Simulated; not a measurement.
All-electron atom: Pm III in [Kr] 4d10 4f5 5s1.5 5p6 6p0.5 (fractional occupations, a model configuration). Method: scalar-relativistic Kohn-Sham, AM05, spin-polarised, spherical densities, finite nucleus; open shells are filled with parallel spins first (spin-orbit coupling, left out, can overturn this in heavy ions); Fermi nuclear charge, rms radius 4.962 fm; computed with a radial shooting solver on a logarithmic mesh with Libxc functionals.

Normalised radial functions P(r) = r R(r), r in bohr:

| r | 5s up | 5p down |
|---|---|---|
| 0.001125 | 0.0429 | 0.0010 |
| 0.001775 | 0.0618 | 0.0021 |
| 0.002823 | 0.0872 | 0.0048 |
| 0.004491 | 0.1173 | 0.0105 |
| 0.007142 | 0.1456 | 0.0228 |
| 0.01127 | 0.1554 | 0.0469 |
| 0.01792 | 0.1169 | 0.0911 |
| 0.0285 | -0.0015 | 0.1552 |
| 0.04533 | -0.1759 | 0.2071 |
| 0.07152 | -0.2428 | 0.1567 |
| 0.1137 | 0.0108 | -0.0785 |
| 0.1809 | 0.3555 | -0.3005 |
| 0.2877 | 0.0380 | -0.0363 |
| 0.4539 | -0.5333 | 0.4378 |
| 0.722 | 0.0675 | 0.0778 |
| 1.148 | 0.9578 | -0.7473 |
| 1.826 | 0.6928 | -0.7954 |
| 2.881 | 0.1532 | -0.2956 |
| 4.582 | 0.0079 | -0.0339 |
| 7.288 | 0.0000 | -0.0007 |
| 11.59 | 0.0000 | 0.0000 |

5s up: eigenvalue -59.399 eV, 4 radial nodes at r = 0.0284, 0.112, 0.295, 0.702 bohr, <r> = 1.42 bohr, 90 % of the charge inside 2.04 bohr. 5p down: eigenvalue -37.329 eV, 3 radial nodes at r = 0.100, 0.297, 0.753 bohr, <r> = 1.68 bohr, 90 % of the charge inside 2.45 bohr.

Cost: the calculation behind this took 0.31 s (wall time) on one thread (processor not recorded).
